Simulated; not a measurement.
A set of 12 reactions (substitution), with CCSD(T)/CBS values in kJ/mol:

| reaction | ΔE |
| --- | --- |
| `CC(=N)[SeH]` + HCl → `CC(=N)Cl` + H₂Se | 6.2 |
| `[CH3][Al-]1([OH])[O]C=CC=[O+]1` + `OB(O)Cl` → `O[B-]1(Cl)OC=CC=[O+]1` + `[CH3][Al]([OH])[OH]` | 118.0 |
| `CSSC` + `N=C=[Se]` → `CN=C=[Se]` + `CSS` | 15.7 |
| `BO[SiH](C)C` + `[SiH3]O[SiH2]S` → `CS[SiH2]O[SiH3]` + `BO[SiH2]C` | 60.5 |
| `C[CH2][In]([F])[F]` + `[OH][In]([Cl])[Br]` → `C[O][In]([Cl])[Br]` + `[CH3][In]([F])[F]` | 50.0 |
| `C=CC(O)=S` + CH₃SH → `CSC(O)=S` + `C=C` | 19.9 |
| `CC[SiH](O)F` + `C=CC(=O)O` → `C=CC(=O)OCC` + `O[SiH2]F` | 68.9 |
| `OC[BH][AlH2]` + H₂Se → `[AlH2][BH]C[SeH]` + H₂O | -84.2 |
| `C=C=CCO` + `PS` → `OCSP` + `C=C=C` | 11.1 |
| `C=CC1(C=C)CC1` + `O[Si](F)(F)F` → `C=CO[Si](F)(F)F` + `C=CC1CC1` | 47.2 |
| `CC[SiH3]` + `[AsH3]` → `[SiH3]C[AsH2]` + CH₄ | -31.9 |
| `N[CH2][GeH3]` + `BS` → `BSCN` + GeH₄ | 18.8 |

Program: an electronic-structure code. Geometries: PBE0-D4/def2-TZVP. ΔE: electronic, gas phase. CBS: MP2 limit from def2 TZ/QZ plus the TZ coupled-cluster correction, frozen cores. This one scheme is used for every species. DFT in def2-TZVPP. B3LYP here is the variant with VWN-RPA as its local correlation; programs differ in this. def2 core potentials past Kr. For As, Br, Ge, In, Se outer-core shells are correlated without core-valence functions, which leaves a few kJ/mol of doubt a bond. Scalar relativity is left out up to krypton. Each species was taken in one conformer, which may not be the lowest. Close contacts that the SMILES don't draw, and that count in the energies: Se···Al 2.75 Å in `[AlH2][BH]C[SeH]`.

Q: Give the mean, mean absolute and largest difference (level minus CCSD(T)/CBS, kJ/mol) for: PBE-D4, PBE0-D4, ωB97M-V, B2PLYP, r2SCAN, B3LYP, HF/def2-TZVPP, MP2/def2-TZVPP, SCS-MP2/def2-TZVPP, CCSD/def2-TZVPP, CCSD(T)/def2-TZVPP, HF/def2-QZVPP, MP2/CBS(def2), CCSD/CBS(def2). (An estimate is asked.)

A: the program gave:
```json
{"level": "PBE-D4", "mean": "-2.8", "mean absolute": "4.8", "largest": "-13.4"}
{"level": "PBE0-D4", "mean": "-1.2", "mean absolute": "3.7", "largest": "-10.4"}
{"level": "ωB97M-V", "mean": "-0.5", "mean absolute": "4.0", "largest": "11.1"}
{"level": "B2PLYP", "mean": "-0.3", "mean absolute": "4.8", "largest": "17.1"}
{"level": "r2SCAN", "mean": "-1.4", "mean absolute": "5.2", "largest": "-15.8"}
{"level": "B3LYP", "mean": "-0.2", "mean absolute": "8.6", "largest": "29.2"}
{"level": "HF/def2-TZVPP", "mean": "2.1", "mean absolute": "16.1", "largest": "40.6"}
{"level": "MP2/def2-TZVPP", "mean": "-0.2", "mean absolute": "3.2", "largest": "7.9"}
{"level": "SCS-MP2/def2-TZVPP", "mean": "-0.3", "mean absolute": "2.4", "largest": "-6.4"}
{"level": "CCSD/def2-TZVPP", "mean": "1.3", "mean absolute": "4.6", "largest": "10.1"}
{"level": "CCSD(T)/def2-TZVPP", "mean": "0.2", "mean absolute": "2.2", "largest": "4.1"}
{"level": "HF/def2-QZVPP", "mean": "2.1", "mean absolute": "16.5", "largest": "41.1"}
{"level": "MP2/CBS(def2)", "mean": "-0.5", "mean absolute": "4.4", "largest": "-10.7"}
{"level": "CCSD/CBS(def2)", "mean": "1.1", "mean absolute": "2.7", "largest": "-6.3"}
```

The largest T1 diagnostic in the set is 0.018, for `C=CC(O)=S` (customary mark 0.02).

CCSD(T)/CBS is a level of theory with its own doubt, and the functionals carry their triple-zeta basis error, so these figures describe this set and don't rank the functionals.

Wall-clock times of runs on species here (2 to 17 atoms): PBE-D4/def2-TZVPP single point (47 runs), 0.25 to 14 s each on 2 to 8 threads, plus one NVIDIA H100 GPU for 3 of the runs; B97M-V/def2-TZVPP single point (41 runs), 0.55 to 32 s each on 2 to 8 threads, plus one NVIDIA H100 GPU for 2 of the runs; wB97M-V/def2-TZVPP single point (47 runs), 0.55 to 32 s each on 2 to 8 threads, plus one NVIDIA H100 GPU for 3 of the runs; MP2/def2-QZVPP single point (36 runs), 4.9 to 77 s each on 2 to 8 threads, plus one NVIDIA H100 GPU for 5 of the runs; PBE0-D4/def2-TZVP relaxation (47 runs), 0.65 s to 3.6 min each on 2 to 8 threads, plus one NVIDIA H100 GPU for 5 of the runs; PBE0-D4/def2-TZVP vibrational analysis (40 runs), 0.8 s to 9.3 min each on 2 to 8 threads, plus one NVIDIA H100 GPU for 2 of the runs. They ran on various AMD EPYC, Arm Neoverse and Intel Xeon processors (where recorded). Some hosts and some GPUs were shared with other jobs. The program was a development build.
